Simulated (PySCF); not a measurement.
AlFH4O3, neutral, multiplicity 1. Atoms are numbered in the order given.

```xyz
9

Al     0.1962    -0.1242    -0.1283
F      1.2834     1.1198     0.1996
O      0.6703    -1.7265     0.2191
H      1.4523    -1.9487     0.7304
O     -0.9571     0.1294    -1.3896
H     -0.9953    -0.3574    -2.2157
O     -1.1866     0.5596     1.1090
H     -1.8659     0.7116     0.4199
H     -0.9049     1.4318     1.4301
```

Geometry: B3LYP-D3(BJ)/def2-SVP. The structure was generated by enumeration; whether it is a known compound was not checked. Other conformers were not sampled.

Computed with PBE/pcSseg-1 run with PySCF.

GIAO shieldings, no solvent; atoms listed in one row are averaged. δ = σ(ref) − σ: ¹⁹F against CFCl3 (σ = 133.6 ppm); ¹⁷O against H2O (σ = 334.3 ppm); ¹H against TMS (σ = 31.49 ppm), references at their B3LYP-D3(BJ)/def2-TZVP geometries, non-relativistic.

Computed chemical shifts:
```tsv
nucleus	atoms	count	δ (ppm)
¹⁹F	F2	1	-230.6
¹⁷O	O7	1	49.0
¹⁷O	O3	1	11.4
¹⁷O	O5	1	7.1
¹H	H8	1	4.55
¹H	H9	1	3.00
¹H	H4	1	1.08
¹H	H6	1	0.83
```
